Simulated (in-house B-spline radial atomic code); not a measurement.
Radial electron density of the astatine ion At³⁺, [Xe] 4f14 5d10 6s2 6p2. Method: scalar-relativistic (X2C) BHandHLYP, spin-polarised, spherical fractional occupations, Fermi nucleus of rms radius 5.53912 fm. Calculated with an all-electron radial atomic-structure program (B-spline basis).

Caution: exact exchange at fractional occupations of open shells leaves self-interaction of up to several eV.

One-electron X2C: radii and densities carry no picture-change correction, so inner-shell <1/r> comes out high (for 1s by about 2 % at Z = 33, 5 % at 54, 10 % at 75, 30 % at 118) and <r> low.

Columns: r (bohr), 4πr²n(r) (electrons per bohr), bar.

```
0.000235    4.017 #
0.000294    5.402 #
0.000367    7.199 ##
0.000458    9.543 ###
0.000571    12.57 ###
0.000713     16.5 ####
 0.00089    21.51 ######
 0.00111    27.82 ########
 0.00139    35.82 ##########
 0.00173     45.3 ############
 0.00216     56.7 ###############
  0.0027    69.81 ###################
 0.00337    84.01 #######################
 0.00421    98.47 ###########################
 0.00525    111.5 ##############################
 0.00656    121.5 #################################
 0.00818    126.2 ##################################
  0.0102    124.5 ##################################
  0.0128    117.2 ################################
  0.0159    108.7 #############################
  0.0199    105.3 ############################
  0.0248    113.3 ###############################
   0.031    133.4 ####################################
  0.0387    155.3 ##########################################
  0.0483    162.8 ############################################
  0.0602    149.2 ########################################
  0.0752    129.9 ###################################
  0.0939    130.7 ###################################
   0.117    149.3 ########################################
   0.146    149.2 ########################################
   0.183    114.7 ###############################
   0.228    89.09 ########################
   0.285    98.52 ###########################
   0.355    104.3 ############################
   0.444    76.69 #####################
   0.554    44.37 ############
   0.691    31.62 #########
   0.863    27.18 #######
    1.08    19.15 #####
    1.34    11.03 ###
    1.68    5.869 ##
     2.1    3.185 #
    2.62    1.481 
    3.27   0.4814 
    4.08  0.09506 
    5.09 0.009943 
    6.35 0.0004739 
    7.93 8.284e-06
```

On this grid the curve has 4 maxima, near 0.00818, 0.0483, 0.117, 0.355 bohr.

The 6s down radial function P(r) = rR(r), positive near the nucleus:

```
r (bohr)          P
0.000235      0.025
0.000367    0.03343
0.000571    0.04407
 0.00089    0.05745
 0.00139    0.07362
 0.00216    0.09144
 0.00337     0.1084
 0.00525     0.1179
 0.00818     0.1082
  0.0128    0.06253
  0.0199   -0.02647
   0.031    -0.1301
  0.0483    -0.1462
  0.0752    0.02721
   0.117     0.2203
   0.183     0.0055
   0.285    -0.3138
   0.444     0.1177
   0.691     0.4493
    1.08    -0.3255
    1.68    -0.8773
    2.62    -0.4931
    4.08   -0.08501
    6.35  -0.002875
```

Cost: the run behind this took 0.56 s on one thread (processor not recorded).
